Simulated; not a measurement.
Species: Hf. Configuration: [Xe] 4f14 6s2 5d(up 1.25, down 0.75) (fractional occupations, a model configuration).

Method: scalar-relativistic Kohn-Sham, r2SCAN, spin-polarised, spherical densities, finite nucleus; meta-GGA in the generalised Kohn-Sham scheme; Fermi nuclear charge, rms radius 5.347 fm; computed with a radial shooting solver on a logarithmic mesh with Libxc functionals.

Energy parts (hartree):
| part | energy |
|---|---|
| total | -15077.7486 |
| kinetic | 16516.1266 |
| electron-nucleus | -37193.2165 |
| Hartree | 5907.4083 |
| exchange-correlation | -308.0671 |

Orbitals (lengths in bohr, moments of r in powers of bohr; r(max) is where P^2 peaks):
| orbital | occ. | eigenvalue (hartree) | r(max) |
|---|---|---|---|
| 1s up | 1 | -2401.734 | 0.01190 |
| 1s down | 1 | -2401.734 | 0.01190 |
| 2s up | 1 | -411.6677 | 0.06804 |
| 2s down | 1 | -411.6669 | 0.06804 |
| 2p up | 3 | -361.3897 | 0.05567 |
| 2p down | 3 | -361.3891 | 0.05567 |
| 3s up | 1 | -94.15056 | 0.1919 |
| 3s down | 1 | -94.15070 | 0.1919 |
| 3p up | 3 | -79.05665 | 0.1896 |
| 3p down | 3 | -79.05673 | 0.1896 |
| 3d up | 5 | -61.16078 | 0.1548 |
| 3d down | 5 | -61.16049 | 0.1548 |
| 4s up | 1 | -19.16678 | 0.4375 |
| 4s down | 1 | -19.16649 | 0.4375 |
| 4p up | 3 | -14.19324 | 0.4582 |
| 4p down | 3 | -14.19303 | 0.4582 |
| 4d up | 5 | -7.73236 | 0.4712 |
| 4d down | 5 | -7.73205 | 0.4712 |
| 4f up | 7 | -0.62960 | 0.4559 |
| 4f down | 7 | -0.62804 | 0.4558 |
| 5s up | 1 | -2.53161 | 1.017 |
| 5s down | 1 | -2.52528 | 1.016 |
| 5p up | 3 | -1.35527 | 1.159 |
| 5p down | 3 | -1.34534 | 1.157 |
| 5d up | 1.25 | -0.10161 | 1.669 |
| 5d down | 0.75 | -0.08772 | 1.663 |
| 6s up | 1 | -0.19677 | 2.919 |
| 6s down | 1 | -0.18931 | 2.955 |

The highest occupied level is 5d down at -2.387 eV. The density falls to 0.001 e/bohr^3 at r = 5.01 bohr. Spin moment in Bohr magnetons: 0.5. The electron density at the nucleus is 1.282e+06 e/bohr^3 (large components only).

The calculation behind this needed 0.31 s (wall time) on one thread (processor not recorded).
